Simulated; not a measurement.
Consider the redistribution: `C[O][In]([SH])[O]C` + `C[NH][AlH2]` → `C[O][InH][O]C` + `[AlH2][NH]CS`.

Calculated with an electronic-structure code (gas phase, PBE0-D4/def2-TZVP geometries, no zero-point term in ΔE). CBS: MP2 limit from def2 TZ/QZ plus the TZ coupled-cluster correction, frozen cores. DFT in def2-TZVPP. B3LYP here is the variant with VWN-RPA as its local correlation; programs differ in this. HSE06 is defined as in plane-wave codes. Elements past krypton have def2 core potentials. For In outer-core shells are correlated without core-valence functions, which leaves a few kJ/mol of doubt a bond. One conformer a species, not always the lowest.

```
             level  ΔE (kJ/mol)  difference from CCSD(T)/CBS
           BLYP-D4        115.1                         -9.7
          B3LYP-D4        118.6                         -6.2
        r2SCANh-D4        121.2                         -3.6
        r2SCAN0-D4        121.8                         -3.0
          HSE06-D4        119.1                         -5.7
            B2PLYP        123.1                         -1.7
             B3LYP        120.9                         -3.9
           r2SCANh        121.3                         -3.5
             HSE06        119.7                         -5.1
             BHLYP        123.7                         -1.1
RPA@PBE/def2-TZVPP        118.5                         -6.3
       HF/def2-SVP        130.6                          5.8
     CCSD/def2-SVP        125.2                          0.4
     HF/def2-TZVPP        129.6                          4.8
    MP2/def2-TZVPP        126.1                          1.3
      HF/CBS(def2)        128.8                          4.0
       CCSD(T)/CBS        124.8                            0
```

**Question.** What do rigid-rotor, harmonic-oscillator terms from PBE0-D4/def2-TZVP frequencies (298.15 K, 1 bar) make of the CCSD(T)/CBS value? (Estimate.)

**Answer.** The calculation gave: ΔZPE = -8.6 kJ/mol, ΔH = +114.7 kJ/mol, ΔS = -6 J/(mol·K), ΔG = +116.6 kJ/mol. Modes under 50 cm⁻¹ make the entropy rough.

Largest T1 diagnostic among the species: 0.017.

Leaving LDA and LC-ωPBE aside and taking each functional with its dispersion term where it has one, the values, not all of them listed here, spread over 12.3 kJ/mol, from revPBE-D4 to BHLYP-D4. LDA lies −12.2 kJ/mol from PBE without D4. From BLYP to BHLYP (50 % exact exchange), in def2-TZVPP and without D4, ΔE moves by +4.4 kJ/mol.

CCSD(T)/CBS has its own doubt, a few kJ/mol and more with outer-core shells, so smaller differences from it don't rank the levels.

Wall times of runs on species here (9 to 13 atoms): revPBE-D4/def2-TZVPP single point (4 runs), 1.4 to 2.6 s each on 2 to 4 threads, plus one NVIDIA H100 GPU for one of the runs; PBE0-D4/def2-TZVPP single point (4 runs), 2.5 to 3.5 s each on 2 to 4 threads, plus one NVIDIA H100 GPU for one of the runs; r2SCANh-D4/def2-TZVPP single point (4 runs), 4.1 to 5.5 s each on 2 to 4 threads, plus one NVIDIA H100 GPU for one of the runs; PBE0-D4/def2-TZVP vibrational analysis (4 runs), 86 s to 3.9 min each on 2 to 4 threads, plus one NVIDIA H100 GPU for one of the runs. They ran on various AMD EPYC and Arm Neoverse processors (where recorded). Some hosts and some GPUs were shared, so the times are rough. The program was a development build.
